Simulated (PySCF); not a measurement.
A GIAO shielding run with PySCF 2.14.0 with density-fitted response routines (density fitting, non-relativistic, gas phase) on SMILES CC(C)(C)[N+](=O)[O-], C4H9NO2:

```
$ OMP_NUM_THREADS=1 python probes_run.py task.json out

{"job": {"kind": "nmr", "xc": "PBE0", "basis": "STO-3G", "pop": true}, "charge": 0, "multiplicity": 1}
C     -0.806582    -0.900445    -1.160811
C     -0.006146    -0.247145    -0.039761
C      1.136026     0.599307    -0.589581
C      0.477749    -1.261101     0.978664
N     -0.967424     0.732003     0.651968
O     -1.205360     0.571913     1.824517
O     -1.427255     1.612032    -0.038291
H     -0.152626    -1.578544    -1.727833
H     -1.643794    -1.489067    -0.756627
H     -1.206620    -0.139264    -1.843646
H      0.753677     1.366521    -1.275619
H      1.687420     1.094271     0.223885
H      1.837951    -0.047930    -1.135001
H      1.151989    -1.971134     0.477469
H     -0.359446    -1.821376     1.415304
H      1.026234    -0.776541     1.797452
```

Hardware: 1 thread of an Intel Xeon 6975P-C, shared host. The job also computes population analyses, field gradients.

Question: How large is the calculation?

Answer: 56 electrons, 44 basis functions and 693 auxiliary functions.

Question: How long does it take, and how much memory does it need?

Answer: 3 s of wall time, with 13 SCF cycles and 5 response iterations; peak memory 0.45 GiB. Times on a shared host scatter by some tens of per cent.

Question: And these other runs on the same molecule and hardware: GIAO shielding at B3LYP/pcSseg-1; GIAO shielding at LDA/pcSseg-1; GIAO shielding at PBE0/6-311+G(2d,p); GIAO shielding at PBE0/6-31G; GIAO shielding at PBE0/6-31G*?

Answer: B3LYP/pcSseg-1: 164 functions, 12 s; LDA/pcSseg-1: 164 functions, 15 s; PBE0/6-311+G(2d,p): 243 functions, 26 s; PBE0/6-31G: 81 functions, 6.4 s; PBE0/6-31G*: 116 functions, 9 s.
